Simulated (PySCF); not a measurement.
Cl$_{2}$Hg, charge +1, doublet, geometry from GFN2-xTB (such geometries of metal compounds can be far from the true shape) (a state made from the parent by changing its charge; the spin is typed, not shown lowest) (core potentials on Hg).

Input for PySCF:
```python
from pyscf import gto, scf, dft

mol = gto.M(
    atom='''
Hg    0.000000    0.000000    0.000000
Cl   -0.000000   -0.000000   -2.413138
Cl    0.000000    0.000000    2.413138
''',
    basis='def2-svpd',
    ecp={'Hg': 'def2-svpd'},
    charge=1,
    spin=1,
    verbose=4,
)

mf = dft.UKS(mol)
mf.xc = 'pbe0'
mf = mf.density_fit(auxbasis='def2-universal-jkfit')
mf.kernel()
mf.analyze()
```

Question: What does this run give for the <S^2>, nuclear repulsion energy, number of basis functions, HOMO energy, total energy?

Answer: 
```json
{
 "<S^2>": "0.756",
 "nuclear_repulsion_energy": "180.8047 Eh",
 "number_of_basis_functions": "89",
 "HOMO energy": "-14.44 eV",
 "total_energy": "-1072.9506 Eh"
}
```

These values belong to the state on which the SCF converged, which isn't shown to be the lowest.
